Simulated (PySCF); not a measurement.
`OB(O)c1ccc(B(F)F)cc1`. Theory: PBE0-D3(BJ)/def2-SVP geometry optimisation, gas phase (PySCF 2.14.0).

```
atom  x, y, z in Å
O1     2.8977   -1.4533   -1.5386
B2     2.4255   -0.3231   -0.9397
O3     3.2977    0.6875   -0.6927
C4     0.9197   -0.1194   -0.5269
C5    -0.0162   -1.1648   -0.5508
C6    -1.3419   -0.9553   -0.1869
C7    -1.7751    0.3177    0.2143
B8    -3.2477    0.5709    0.6157
F9    -4.1520   -0.3924    0.5957
F10   -3.6608    1.7677    0.9941
C11   -0.8430    1.3669    0.2446
C12    0.4811    1.1495   -0.1176
H13    2.2152   -2.1028   -1.7281
H14    4.1862    0.4730   -0.9972
H15    0.2889   -2.1740   -0.8491
H16   -2.0540   -1.7843   -0.2105
H17   -1.1680    2.3623    0.5582
H18    1.2009    1.9707   -0.0872
```

(1) Where is the centre of mass (commonest isotopes), and what is the radius of gyration?

(2) Work out the bond lengths O1–B2, O1–H13, B2–O3, B8–F9 in Å.

(3) What is the repulsion energy of the bare nuclei, Σ ZA·ZB/RAB?

(4) Give the dihedral angles C6–C7–B8–F9, C11–C7–B8–F9, C5–C4–C12–H18, H13–O1–B2–C4, C4–C5–C6–H16.

(5) How far are the heavy atoms from their best plane (unweighted least squares)?

## Answers

(1) Mass 170.052 u; centre at (-0.497, 0.132, -0.138) Å; Rg = √(Σ m r²/M) = 2.900 Å. As Ia + Ib + Ic = 2 Σ m r², the three principal moments sum to 2859.9 u·Å².

(2) For O1–B2 the difference vector is (-0.4722, 1.1302, 0.5989) Å, of length 1.3635 Å. O1–B2 1.363; O1–H13 0.961; B2–O3 1.358; B8–F9 1.321 Å.

(3) 616.48 Eh over 153 pairs, with full nuclear charges and distances in bohr; the largest single term is 19.04 Eh (F9 with F10).

(4) C6–C7–B8–F9 0° (synperiplanar); C11–C7–B8–F9 180° (antiperiplanar); C5–C4–C12–H18 180° (antiperiplanar); H13–O1–B2–C4 3° (synperiplanar); C4–C5–C6–H16 180° (antiperiplanar). Dihedral signs follow IUPAC: positive where, seen along the central bond, the front bond turns clockwise onto the rear one.

(5) 0.073 Å rms; O1 0.16, B2 0.00, O3 0.15, C4 0.01, C5 0.06, C6 0.06, C7 0.00, B8 0.00, F9 0.04, F10 0.06, C11 0.05, C12 0.04 Å (magnitudes).

No PBE0-D3(BJ)/def2-SVP frequencies stand behind this structure, so it isn't proved a minimum. The numbers are those of one conformer.

The PBE0-D3(BJ)/def2-SVP geometry optimisation behind this (18 atoms in its input) took 3.5 min of wall time on one thread (processor not recorded).
